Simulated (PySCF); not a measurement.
## Group charges in `CCP(=O)(CC)COC`

C6H15O2P.
Atom-mapped SMILES: `[CH3:1][CH2:2][P:3](=[O:4])([CH2:5][CH3:6])[CH2:7][O:8][CH3:9]` (hydrogens: H10, H11, H12 on C1; H13, H14 on C2; H15, H16 on C5; H17, H18, H19 on C6; H20, H21 on C7; H22, H23, H24 on C9)

Geometry (GFN2-xTB, Å), atoms numbered from 1 in this order:
```
atom  x, y, z in Å
C1     0.198    2.468    0.257
C2    -0.291    1.832   -1.034
P3    -0.696    0.041   -0.930
O4    -1.318   -0.479   -2.157
C5    -1.690   -0.198    0.600
C6    -2.207   -1.626    0.652
C7     0.908   -0.826   -0.614
O8     1.464   -0.469    0.623
C9     2.687   -1.115    0.876
H10   -0.612    2.547    0.978
H11    0.581    3.468    0.062
H12    0.990    1.869    0.696
H13   -1.196    2.319   -1.406
H14    0.464    1.910   -1.823
H15   -1.079    0.039    1.470
H16   -2.524    0.508    0.545
H17   -1.386   -2.326    0.788
H18   -2.911   -1.756    1.472
H19   -2.707   -1.867   -0.284
H20    0.708   -1.908   -0.673
H21    1.582   -0.576   -1.450
H22    3.032   -0.766    1.847
H23    3.432   -0.865    0.111
H24    2.561   -2.204    0.901
```

Atomic charges (e) from the PBE0/pcSseg-1 density (PySCF):

```tsv
atom	Mulliken	IAO	Hirshfeld	ESP-fitted
C1	-0.2859	-0.4236	-0.1218	-0.1239
C2	-0.4741	-0.5069	-0.1084	-0.1671
P3	+0.8625	+1.5202	+0.4335	+0.6425
O4	-0.6135	-0.9401	-0.4119	-0.6577
C5	-0.4884	-0.5116	-0.1111	+0.1692
C6	-0.2700	-0.4168	-0.1160	-0.5000
C7	-0.1631	-0.3069	-0.0423	-0.0814
O8	-0.5272	-0.3908	-0.1239	-0.1742
C9	-0.0198	-0.2012	-0.0365	-0.3040
H10	+0.1199	+0.1392	+0.0396	+0.0188
H11	+0.1226	+0.1449	+0.0431	+0.0566
H12	+0.1397	+0.1543	+0.0289	+0.0192
H13	+0.1594	+0.1576	+0.0492	+0.0719
H14	+0.1519	+0.1532	+0.0478	+0.0788
H15	+0.1620	+0.1580	+0.0415	-0.0356
H16	+0.1541	+0.1506	+0.0481	+0.0255
H17	+0.1164	+0.1371	+0.0391	+0.1297
H18	+0.1241	+0.1458	+0.0440	+0.1224
H19	+0.1408	+0.1587	+0.0421	+0.1464
H20	+0.1391	+0.1351	+0.0411	+0.0830
H21	+0.1357	+0.1326	+0.0414	+0.0881
H22	+0.1249	+0.1595	+0.0529	+0.1466
H23	+0.0932	+0.1250	+0.0397	+0.1248
H24	+0.0957	+0.1261	+0.0406	+0.1205
```

Cut each of the bonds C1–C2, C2–P3, C7–P3, O8–C7 and C9–O8 in turn and sum the charges on the side of the atom named first.

In e; the other side holds the opposite charge:

```csv
bond cut,piece,atoms,Mulliken,IAO,Hirshfeld,ESP-fitted
C1–C2,CH3,4,+0.096,+0.015,-0.010,-0.029
C2–P3,C2H5,7,-0.066,-0.181,-0.022,-0.046
C7–P3,C2H5O,8,-0.122,-0.221,+0.013,+0.003
O8–C7,CH3O,5,-0.233,-0.181,-0.027,-0.086
C9–O8,CH3,4,+0.294,+0.209,+0.097,+0.088
```

Extremes among these pieces. Mulliken: lowest CH3O at O8, highest CH3 at C9; IAO: lowest C2H5O at C7, highest CH3 at C9; Hirshfeld: lowest CH3O at O8, highest CH3 at C9; ESP-fitted: lowest CH3O at O8, highest CH3 at C9.

Do the schemes agree better on the pieces than on the single atoms at the cuts?

The spread between schemes averages 0.186 e for the pieces and 0.330 e for the atoms named first; it is smaller for the piece at 5 of the 5 cuts. On average they agree better on the pieces.

Geometry: GFN2-xTB, one conformer, isolated molecule.

The PBE0/pcSseg-1 NMR shielding run behind this (24 atoms in its input) took 2.3 min (wall time) on one thread (processor not recorded).
